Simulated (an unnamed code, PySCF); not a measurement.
Molecule: C$_{3}$H$_{2}$O, charge 0, multiplicity 1. SMILES: C=C=C=O
Coordinates optimised at B3LYP-D3(BJ)/def2-TZVP (unnamed code):
```xyz
6

C     -1.8242    -0.0073    -0.0665
C     -0.5456     0.3188    -0.0300
C      0.6946    -0.0373     0.0266
O      1.8528    -0.1694     0.0731
H     -2.6022     0.7497    -0.1187
H     -2.1688    -1.0398    -0.0467
```
Charge 0, spin multiplicity 1.

Wanted: vertical triplet-singlet gap, E(triplet) - E(singlet), in eV. Set-up: no dispersion term unless named; each state is the SCF solution reached for its charge and spin; 6-31G* and kin with 6d, 5d where marked; UHF or UKS for open shells; spin-orbit terms left out; non-relativistic; 6-311+G** with 5d; valence correlation only. First-principles rows: single points at B3LYP-D3(BJ) geometries (unnamed code). A UHF reference is markedly spin-contaminated in at least one set, which strains HF and MP2. The Hartree-Fock reference of C=C=C=O is unstable towards a lower, spin-broken solution. Levels can end on unlike triplets.

| level | program | vertical triplet-singlet gap, E(triplet) - E(singlet) (eV) |
|---|---|---|
| PBE/6-31G* | unnamed code | 1.77 |
| B3LYP/STO-3G | unnamed code | 1.75 |
| B3LYP/3-21G | unnamed code | 1.77 |
| M06-2X/6-31G* (5d) | PySCF | 1.85 |
| MP2/6-31G* | unnamed code | 2.30 |
| MP2/6-311+G** | unnamed code | 2.29 |
| PBE0/def2-TZVPD | unnamed code | 1.61 |
| wB97M-V/def2-TZVPD | unnamed code | 1.79 |

No value to compare with is used here. The 6 habitual levels span 1.75 (B3LYP/STO-3G) to 2.30 eV (MP2/6-31G*); wB97M-V/def2-TZVPD gives 1.79.

The levels are drawn from those run, B3LYP/6-31G* more often than the rest, none by its result; left out are runs that failed, that the program found above a lower state of the same kind, or whose <S^2> lies over 0.5 above the pure value.
